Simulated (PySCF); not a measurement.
CH5F2GaO, neutral, multiplicity 1.

```xyz
10

Ga     0.3993    -0.5489     0.2921
H      1.2561    -1.7383    -0.1975
F      1.1071     0.8340     1.1621
F     -1.3032    -0.7411     0.7246
C     -1.2834     1.0491    -1.6881
O      0.0416     0.8454    -1.1936
H     -2.0113     1.0690    -0.8654
H     -1.5130     0.2032    -2.3471
H     -1.3182     1.9781    -2.2740
H      0.3408     1.6114    -0.6736
```
Charge 0, spin multiplicity 1.

Geometry optimised at PBE0-D3(BJ)/def2-SVP. The structure was generated by enumeration; whether it is a known compound was not checked.

Level of theory: PBE/pcSseg-1 (PySCF). Non-relativistic, no solvent.

Computed absolute GIAO shielding of each atom: isotropic value and principal components (ppm):
```
atom  σ(iso)     σ11     σ22     σ33   span
----  ------  ------  ------  ------  -----
Ga1   1533.0  1301.9  1544.8  1752.5  450.6
H2      26.3    19.9    20.3    38.6   18.7
F3     324.1   228.6   328.9   414.7  186.0
F4     335.7   264.2   334.4   408.4  144.2
C5     125.4    96.1   101.2   179.0   82.9
O6     288.4   212.2   298.3   354.7  142.5
H7      26.7    21.6    26.2    32.3   10.7
H8      27.7    24.3    24.8    34.0    9.7
H9      27.6    23.4    25.2    34.1   10.7
H10     29.2    19.5    28.1    39.9   20.4
```
